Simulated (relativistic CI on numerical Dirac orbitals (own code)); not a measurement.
Method of calculation: Dirac-Coulomb-Breit CI, separate exchange-only KLI orbitals for each configuration, model QED (radiative potential, 1s self-energy scaled to tabulated hydrogen-like ionisation energies), unscaled Slater integrals (own radial code, finite nucleus).

The strongest absorption lines from the ground level of an ion, among the configurations computed and to levels below about 5670 eV (vacuum wavelength in nm, gf): 0.29644 (0.14), 0.29810 (0.12), 0.29823 (0.11), 0.31918 (0.16), 0.31930 (0.26), 0.47127 (0.24), 1.5828 (1.5), 6.8644 (0.16).

(1) Which ion is it?
A. Pa LXIII
B. Lr LXXV
C. Mt LXXXI
D. Mc LXXXVII

## Answers

(1) B. Lr LXXV has 29 electrons and the ground level 3d10.4s 2S_1/2; the strongest line goes to 3d10.4p 2P°_3/2. The pattern of lines fixes the number of electrons, and along that sequence the line energies rise steadily with the charge (about as its square where n changes within one kind of shell, about linearly where n is kept but much faster in heavy ions where fine structure, which grows about as Z⁴, sets the gap, and irregularly where shells cross), which fixes Z. Configurations outside the model, such as inner-shell arrays, can give stronger lines. At this charge energies of transitions that change n are usually good to better than 1 %, and those within a shell (Δn = 0) to a few per cent.

LS names give the leading component of a level, which can be under half, so a name can repeat, a term be missing and a line seem to break the LS rules.

Time and hardware: the run behind this took 1.3 s (wall time) on one thread (processor not recorded).
